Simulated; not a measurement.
Relaxation of BClFH2O (6 atoms, charge 0, multiplicity 2), to a largest force component of 0.03 eV/Å in at most 50 steps.

These are results of UHF/def2-SVP, not measurements.

```xyz
6
Properties=species:S:1:pos:R:3
B -0.009 -0.137 -0.346
Cl 0.046 -0.071 2.714
H 1.027 0.196 -0.849
O -1.128 -0.297 -1.036
H -1.884 -0.575 -0.540
F 0.027 0.037 4.281
```

**Question.** Where does it end, and by what steps?

**Answer.** It did not converge within its limit. After 49 steps the energy has fallen by 4.200 eV; Cl2 moved furthest, 2.16 Å. Parted: Cl2–F6 (1.57 → 3.51 Å). Joined: B1–Cl2 (3.06 → 1.79 Å).

| step | energy less start (eV) | largest force component (eV/Å) | accepted |
| --- | --- | --- | --- |
| 0 | 0.0000 | 2.136 | yes |
| 2 | -0.0326 | 0.844 | yes |
| 4 | -0.0553 | 0.166 | yes |
| 6 | -0.0579 | 0.030 | yes |
| 8 | -0.0640 | 0.199 | yes |
| 10 | -0.1725 | 2.507 | yes |
| 12 | -2.0399 | 7.471 | yes |
| 14 | -3.8461 | 2.183 | yes |
| 16 | -4.1220 | 0.227 | yes |
| 18 | -4.1405 | 0.239 | yes |
| 20 | -4.1447 | 0.155 | yes |
| 22 | -4.1474 | 0.038 | yes |
| 24 | -4.1486 | 0.046 | yes |
| 26 | -4.1500 | 0.119 | yes |
| 28 | -4.1431 | 0.496 | no |
| 30 | -4.1538 | 0.119 | yes |
| 32 | -4.1592 | 0.084 | yes |
| 34 | -4.1657 | 0.498 | yes |
| 36 | -4.1733 | 0.067 | yes |
| 38 | -4.1798 | 0.063 | yes |
| 40 | -4.1780 | 0.209 | no |
| 42 | -4.1837 | 0.257 | no |
| 44 | -4.1900 | 0.050 | yes |
| 46 | -4.1952 | 0.333 | yes |
| 48 | -4.1998 | 0.143 | yes |
| 49 | -4.1989 | 0.395 | no |

```xyz
6
Properties=species:S:1:pos:R:3
B 0.128 0.053 -0.135
Cl 0.702 1.207 1.105
H 0.691 0.010 -1.183
O -0.876 -0.775 0.131
H -1.258 -0.701 0.993
F -1.309 -0.641 3.312
```

The run took 120 s on 1 thread of Arm Neoverse V1 (shared host), peak memory 0.14 GiB.
